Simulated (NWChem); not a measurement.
|  | SMILES | formula | geometry optimised at |
|---|---|---|---|
| A | [O+]#[C-]->[Cu][F] | CCuFO | PBE0/def2-SVP |
| B | [SH][Pb][SiH3] | PbSiH4S, singlet | PBE0/def2-SVP |
| C | [O+]#[C-]->[Cu][Br] | CBrCuO | PBE0/def2-SVP |
| D | [O+]#[C-]->[CuH] | CHCuO | PBE0/def2-SVP |

Q: Rank by static isotropic polarisability, lowest first, as NWChem gives it at PBE0/def2-SVPD; def2 core potentials past Kr. Flexible species stand in one conformer each, which need not be the lowest.

A: A (34.6 bohr³), D (42.3 bohr³), C (62.0 bohr³), B (109.0 bohr³)
